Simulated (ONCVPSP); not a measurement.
**How hard is this Cs ONCV potential?**

Cs (Z = 55), optimised norm-conserving Vanderbilt (ONCV), made with ONCVPSP 4.0.1 (BLYP, fully relativistic). Core [Kr] 4d10, reference 5s2 5p6 (charge +1). Waves: 5s: rc 2.80 bohr, ncon 4, nbas 7, qcut 4.2 1/bohr, 1 projector; 5p: rc 3.35 bohr, ncon 4, nbas 7, qcut 4.2 1/bohr, 1 projector; d scattering state at 0.04 Ha: rc 3.50 bohr, ncon 3, nbas 7, qcut 2.7 1/bohr, 1 projector. Local part: polynomial inside 2.45 bohr (lpopt 2, dvloc0 -1 Ha). Core correction: none.

Open shells are filled in proportion to 2j + 1.

In the d channel the program set the typed energies aside and used 0.050 Ha (j = l + 1/2; the other j can differ).

Problem. For each optimised wave give the share of its norm inside rc, the residual kinetic energy above qcut (Ha) and the cutoffs (Ha) for errors of 10, 1, 0.1 and 0.01 mHa per electron.

Solution.

```
               wave  norm inside rc  residual KE  10 mHa  1 mHa  0.1 mHa  0.01 mHa
                 5s           0.949      4.4e-06     3.7    5.9      7.2       8.8
           5p j=3/2           0.933      1.3e-08     2.9    4.0      5.0       5.9
           5p j=1/2           0.950      1.4e-08     3.3    4.6      5.6       6.5
d projector 1 j=5/2           0.203      3.6e-04     2.2    3.3      7.0      17.1
d projector 1 j=3/2           0.541      4.4e-04     2.3    3.5      8.5      18.5
```

The occupied waves need 5.9 Ha and 7.2 Ha for 1 and 0.1 mHa. Its largest configuration-test error is +634 meV.

Run time: the ONCVPSP run behind this took 3.6 s of wall time on one thread (processor not recorded).
